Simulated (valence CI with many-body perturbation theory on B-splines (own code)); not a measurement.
Results of a calculation; reference values are marked as such.
## Fl LXXV: what each term of the Hamiltonian does

Method: valence CI with perturbative core correlation (CI+MBPT): four valence electrons over a frozen Dirac-Fock core [Kr], radial functions for each j: 9 s, 9 p, 10 d, 8 f, 5 g, 3 h, 1 i, with the one-electron correlation potential Σ1 (screened to all orders), the two-electron term Σ2, the three-electron term Σ3, Breit, model QED; selected single and double excitations, second order for the rest (own B-spline code, finite nucleus).

No measured spectrum was set against this ion. As an estimate, large intervals hold to a few tenths of a per cent, small ones and those within an open d or f shell to about a per cent. The list stops below the first excitations out of the core. Only levels of the ground parity were solved; by the run's estimate the other parity begins above the list, which can be wrong where configurations are misplaced. The start configuration was taken from a lighter ion of the sequence.

Each rung adds one term. CI alone is the Dirac-Coulomb CI over the frozen core; QED comes last and gives the full result, which names the levels. Energies are above (4d3/2^4) J=0 on the same rung, in eV.

Levels are named by their leading jj configuration (3d3/2^4 stands for four electrons in 3d with j = 3/2), which in mixed levels can hold well under half, so a name can repeat and another be missing.

```
              Level  CI alone
(4d3/2^3 4d5/2) J=1    167.92
(4d3/2^3 4d5/2) J=4    178.05
(4d3/2^3 4d5/2) J=2    180.59
(4d3/2^3 4d5/2) J=3    182.75
```

Task: What do these energies become with core correlation, Breit and QED?

Result: (4d3/2^3 4d5/2) J=1 166.53 (-1.390); (4d3/2^3 4d5/2) J=4 175.38 (-2.667); (4d3/2^3 4d5/2) J=2 178.48 (-2.109); (4d3/2^3 4d5/2) J=3 180.41 (-2.345).

Task: How does the ionisation energy move along the ladder, and which term matters most?

Result: CI alone 5884.7, + Σ1 5888.0, + Σ2 5891.4, + Σ3 5891.2, + Breit 5884.1, + QED 5884.4 eV. The largest step is Breit, -7.1 eV.

Run time: the run behind this needed 61 s of wall time on one thread of Arm Neoverse V2. The host was shared with other jobs, which can slow a run.
